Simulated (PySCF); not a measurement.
# Polarisability and C₆ of At (astatine, neutral)

[Xe] 4f14 5d10 6s2 6p5, 2P determinant. Computed with PySCF 2.14 in ANO-RCC-VTZP, with scalar relativity by spin-free X2C-1e. Coupled (time-dependent) response in atomic units; α is the mean over directions. The basis has no added diffuse functions, which lowers α and C₆.

```json
{"method": "PBE0", "mean α (bohr³)": "26.62", "α xx, yy, zz": "24.58, 27.64, 27.64", "C₆ (like pair)": "341.4", "S(−4)": "79.19"}
```

S(−4) is the Cauchy moment in α(ω) = α(0) + S(−4) ω² + …

Reference α: 42 ± 4 bohr³ (recommended; Schwerdtfeger and Nagle, table of static dipole polarizabilities (2023 update)). Published C₆: 351.0 (Gould and Bucko (2016)).

Spin-orbit coupling is absent.

α(iu) at PBE0:

| u (hartree) | α(iu) (bohr³) |
| --- | --- |
| 0 | 26.62 |
| 0.0500 | 26.43 |
| 0.100 | 25.86 |
| 0.200 | 23.86 |
| 0.300 | 21.22 |
| 0.500 | 15.96 |
| 0.750 | 11.10 |
| 1.00 | 8.034 |
| 1.50 | 4.802 |
| 2.00 | 3.251 |
| 3.00 | 1.821 |
| 5.00 | 0.8249 |

A single London oscillator, α(iu) = α/(1 + u²/ω²), gives C₆ = (3/4) ω α². Matching the computed C₆ needs ω = 4 × 341.4 / (3 × 26.62²) = 0.642 hartree.

The components differ because the open shell of this determinant is not spherical; for a pure term their mean is the scalar polarisability.

Spin-orbit coupling, absent here, splits the open shell strongly.
